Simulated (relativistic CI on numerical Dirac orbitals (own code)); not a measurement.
## What each ingredient does to the levels of Cm²²⁺

Base calculation: Dirac-Coulomb-Breit CI, orbitals from a KLI potential per configuration, QED by a radiative potential, unscaled Slater integrals.

Configurations in the expansion (outside the closed core [Kr] 4d10 4f14): 5s2 5p6 5d6, 5s2 5p6 5d5 5f, 5s2 5p5 5d7, 5s2 5p6 5d5 6s, 5s2 5p6 5d5 5g, 5s 5p6 5d7, 5s2 5p5 5d6 5f, 5s2 5p6 5d5 6p, 5s2 5p6 5d4 5f 6s, 5s2 5p6 5d4 6s 6p, 5s2 5p5 5d6 5g, 5s 5p6 5d6 5f, 5s2 5p6 5d5 7s, 5s2 5p6 5d5 8s, 5s2 5p6 5d4 6s2, 5s2 5p6 5d3 5f 6s2, 5s2 5p6 5d3 5g 6s2, 5s2 5p5 5d4 5f 6s2, 5p6 5d8, 5p5 5d9, 5p5 5d8 5f. Double excitations out of closed p, d and f shells are left out; levels of such configurations are missing from the list, as are those of other unlisted configurations, and high levels can miss mixing partners. These lack a partner that the ground configuration has and come out too high: 5s2 5p5 5d6 5g.

The lowest level and the first level of each name with at least 55 % of one term (blank where a level has no safe partner in the second run):

```
            Level  Base (cm⁻¹)  Shift (cm⁻¹)
 5s2 5p6 5d6 3F_4            0             0
 5s2 5p6 5d6 5D_3        90511            +1
 5s2 5p6 5d6 3G_5       111315            +7
 5s2 5p6 5d6 3H_6       111964            +6
 5s2 5p6 5d6 3P_1       154007           +14
 5s2 5p6 5d6 3F_3       160717           +13
 5s2 5p6 5d6 5D_2       197338            -2
 5s2 5p6 5d6 5D_0       205016            -1
 5s2 5p6 5d6 3H_5       218093            +5
 5s2 5p6 5d6 1I_6       226001            +6
 5s2 5p6 5d6 1D_2       312315           +25
 5s2 5p6 5d6 1S_0       346521           +25
5s2 5p5 5d7 5G°_6       989875          +950
5s2 5p5 5d7 3P°_0      1008475          +962
5s2 5p5 5d7 5G°_5      1094834          +979
```

At this charge energies of transitions that change n are usually good to better than 1 %, and those within a shell (Δn = 0) to a few per cent. Terms inside the open d or f shell come out 10 to 20 % too wide with unscaled integrals.

One thing was changed in a second run, which moved the levels as shown. Which?
A. P86 correlation estimate
B. only the first configuration
C. configuration mixing switched off
D. QED terms removed
E. Breit term removed

A. P86 correlation estimate. A correlation estimate moves all levels of a configuration together before mixing; mixed levels move by a weighted share.

LS names give the leading component of a level, which can be under half, so a name can repeat, a term be missing and a line seem to break the LS rules.

Two timed runs behind this took 26 s of wall time each, on one thread of Arm Neoverse N1. The hosts were shared with other jobs, which can slow a run.
